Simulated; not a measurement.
All-electron atom: Be3+ in 2p1 (not the ground configuration). All-electron calculation, scalar-relativistic Kohn-Sham, BLYP, spin-polarised, spherical densities, finite nucleus; open shells are filled with parallel spins first; Fermi nuclear charge, rms radius 2.519 fm. Program: a radial shooting solver on a logarithmic mesh with Libxc functionals.

Normalised radial functions P(r) = r R(r), r in bohr:

r         2p up
0.01833  0.0021
0.02204  0.0030
0.02649  0.0042
0.03184  0.0061
0.03858  0.0088
0.04637  0.0125
0.05574  0.0177
0.067    0.0250
0.08118  0.0357
0.09758  0.0499
0.1173   0.0694
0.1421   0.0970
0.1708   0.1326
0.2053   0.1792
0.2468   0.2391
0.2991   0.3174
0.3595   0.4081
0.4321   0.5121
0.5194   0.6234
0.6293   0.7360
0.7564   0.8252
0.9093   0.8779
1.093    0.8774
1.324    0.8096
1.592    0.6840
1.913    0.5194
2.318    0.3404
2.787    0.1946
3.35     0.0930
4.026    0.0358

2p up: eigenvalue -47.040 eV, 0 radial nodes, <r> = 1.25 bohr, 90 % of the charge inside 2.00 bohr.

The calculation behind this took 0.02 s on one thread (processor not recorded).
